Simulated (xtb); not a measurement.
xtb input (GFN2-xTB):

```bash
xtb mol.xyz --gfn 2 --sp --chrg -1 --uhf 1
```
mol.xyz:
```
3

Ba    -0.03955420     0.19697290     0.22970621
F     -0.13682020     0.80481059    -1.97499508
F      0.38293525    -2.03041977     0.54571198
```

Output:

```
-----------------------------------------------------------
     |                   =====================                   |
     |                           x T B                           |
     |                   =====================                   |
     |                         S. Grimme                         |
     |          Mulliken Center for Theoretical Chemistry        |
     |                    University of Bonn                     |
      -----------------------------------------------------------

   xtb is free software: you can redistribute it and/or modify it under
   the terms of the GNU Lesser General Public License as published by
   the Free Software Foundation, either version 3 of the License, or
   (at your option) any later version.

   xtb is distributed in the hope that it will be useful,
   but WITHOUT ANY WARRANTY; without even the implied warranty of
   MERCHANTABILITY or FITNESS FOR A PARTICULAR PURPOSE.  See the
   GNU Lesser General Public License for more details.

   Cite this work as:
   * C. Bannwarth, E. Caldeweyher, S. Ehlert, A. Hansen, P. Pracht,
     J. Seibert, S. Spicher, S. Grimme, WIREs Comput. Mol. Sci., 2020, 11,
     e01493. DOI: 10.1002/wcms.1493

   for GFN2-xTB:
   * C. Bannwarth, S. Ehlert and S. Grimme., J. Chem. Theory Comput., 2019,
     15, 1652-1671. DOI: 10.1021/acs.jctc.8b01176
   for GFN1-xTB:
   * S. Grimme, C. Bannwarth, P. Shushkov, J. Chem. Theory Comput., 2017,
     13, 1989-2009. DOI: 10.1021/acs.jctc.7b00118
   for GFN0-xTB:
   * P. Pracht, E. Caldeweyher, S. Ehlert, S. Grimme, ChemRxiv, 2019, preprint.
     DOI: 10.26434/chemrxiv.8326202.v1
   for GFN-FF:
   * S. Spicher and S. Grimme, Angew. Chem. Int. Ed., 2020, 59, 15665-15673.
     DOI: 10.1002/anie.202004239

   for ALPB and GBSA implicit solvation:
   * S. Ehlert, M. Stahn, S. Spicher, S. Grimme, J. Chem. Theory Comput.,
     2021, 17, 4250-4261. DOI: 10.1021/acs.jctc.1c00471

   for ddCOSMO and CPCM-X implicit solvation:
   * M. Stahn, S. Ehlert, S. Grimme, J. Phys. Chem. A,
     2023, XX, XXXX-XXXX. DOI: 10.1021/acs.jpca.3c04382

   for DFT-D4:
   * E. Caldeweyher, C. Bannwarth and S. Grimme, J. Chem. Phys., 2017,
     147, 034112. DOI: 10.1063/1.4993215
   * E. Caldeweyher, S. Ehlert, A. Hansen, H. Neugebauer, S. Spicher,
     C. Bannwarth and S. Grimme, J. Chem. Phys., 2019, 150, 154122.
     DOI: 10.1063/1.5090222
   * E. Caldeweyher, J.-M. Mewes, S. Ehlert and S. Grimme, Phys. Chem. Chem. Phys.
     2020, 22, 8499-8512. DOI: 10.1039/D0CP00502A

   for sTDA-xTB:
   * S. Grimme and C. Bannwarth, J. Chem. Phys., 2016, 145, 054103.
     DOI: 10.1063/1.4959605

   in the mass-spec context:
   * V. Asgeirsson, C. Bauer and S. Grimme, Chem. Sci., 2017, 8, 4879.
[...]
         8        2.0000           -0.1912215              -5.2034
         9        1.0000           -0.1079777              -2.9382 (HOMO)
        10                          0.0851185               2.3162 (LUMO)
        11                          0.1400758               3.8117
        12                          0.1892974               5.1510
        13                          0.1893585               5.1527
        14                          0.2138420               5.8189
       ...                                ...                  ...
        17                          0.6062134              16.4959
      -------------------------------------------------------------
                  HL-Gap            0.1930962 Eh            5.2544 eV
             Fermi-level           -0.0805146 Eh           -2.1909 eV

 SCC (total)                   0 d,  0 h,  0 min,  0.007 sec
 SCC setup                      ...        0 min,  0.000 sec (  5.262%)
 Dispersion                     ...        0 min,  0.000 sec (  1.490%)
 classical contributions        ...        0 min,  0.000 sec (  0.789%)
 integral evaluation            ...        0 min,  0.001 sec ( 12.327%)
 iterations                     ...        0 min,  0.005 sec ( 63.612%)
 molecular gradient             ...        0 min,  0.001 sec ( 13.536%)
 printout                       ...        0 min,  0.000 sec (  2.180%)

         :::::::::::::::::::::::::::::::::::::::::::::::::::::
         ::                     SUMMARY                     ::
         :::::::::::::::::::::::::::::::::::::::::::::::::::::
         :: total energy             -10.283067864309 Eh    ::
         :: gradient norm              0.030988969281 Eh/a0 ::
         :: HOMO-LUMO gap              5.254415147925 eV    ::
         ::.................................................::
         :: SCC energy               -10.284159008048 Eh    ::
         :: -> isotropic ES            0.266876920700 Eh    ::
         :: -> anisotropic ES          0.003594794002 Eh    ::
         :: -> anisotropic XC         -0.000047127617 Eh    ::
         :: -> dispersion             -0.001062858308 Eh    ::
         :: repulsion energy           0.001091143739 Eh    ::
         :: add. restraining           0.000000000000 Eh    ::
         :: total charge              -1.000000000000 e     ::
         :::::::::::::::::::::::::::::::::::::::::::::::::::::

           -------------------------------------------------
          |                Property Printout                |
           -------------------------------------------------

    * Orbital Energies and Occupations

         #    Occupation            Energy/Eh            Energy/eV
      -------------------------------------------------------------
         1        2.0000           -0.4846188             -13.1871
         2        2.0000           -0.4807958             -13.0831
         3        2.0000           -0.2013361              -5.4786
         4        2.0000           -0.1954025              -5.3172
         5        2.0000           -0.1952707              -5.3136
         6        2.0000           -0.1947794              -5.3002
         7        2.0000           -0.1946369              -5.2963
Note: The following floating-point exceptions are signalling: IEEE_UNDERFLOW_FLAG IEEE_DENORMAL
normal termination of xtb
         8        2.0000           -0.1912215              -5.2034
         9        1.0000           -0.1079777              -2.9382 (HOMO)
        10                          0.0851185               2.3162 (LUMO)
        11                          0.1400758               3.8117
        12                          0.1892974               5.1510
        13                          0.1893585               5.1527
        14                          0.2138420               5.8189
        15                          0.2190630               5.9610
        16                          0.4542875              12.3618
        17                          0.6062134              16.4959
      -------------------------------------------------------------
                  HL-Gap            0.1930962 Eh            5.2544 eV
             Fermi-level           -0.0805146 Eh           -2.1909 eV

     #   Z          covCN         q      C6AA      α(0)
     1  56 Ba       1.187     0.241  1403.476   149.151
     2   9 F        0.594    -0.621    16.700     4.819
     3   9 F        0.594    -0.621    16.700     4.819

 Mol. C6AA /au·bohr⁶  :       1889.756272
 Mol. C8AA /au·bohr⁸  :     466018.689268
 Mol. α(0) /au        :        158.790268

Wiberg/Mayer (AO) data.
largest (>0.10) Wiberg bond orders for each atom

 ---------------------------------------------------------------------------
     #   Z sym  total        # sym  WBO       # sym  WBO       # sym  WBO
 ---------------------------------------------------------------------------
     1  56 Ba   1.379 --     3 F    0.689     2 F    0.689
     2   9 F    0.697 --     1 Ba   0.689
     3   9 F    0.697 --     1 Ba   0.689
 ---------------------------------------------------------------------------

Topologies differ in total number of bonds
Writing topology from bond orders to xtbtopo.mol

molecular dipole:
                 x           y           z       tot (Debye)
 q only:       -0.307       1.528       1.781
   full:       -0.341       1.696       1.978       6.679
molecular quadrupole (traceless):
                xx          xy          yy          xz          yz          zz
 q only:        9.536       2.941      -5.728      -1.605       9.028      -3.808
  q+dip:        9.649       2.982      -5.840      -1.687       9.461      -3.809
   full:       10.627       3.271      -6.334      -1.720       9.703      -4.292

           -------------------------------------------------
          | TOTAL ENERGY              -10.283067864309 Eh   |
          | GRADIENT NORM               0.030988969281 Eh/α |
          | HOMO-LUMO GAP               5.254415147925 eV   |
           -------------------------------------------------

------------------------------------------------------------------------
------------------------------------------------------------------------
 total:
 SCF:
```
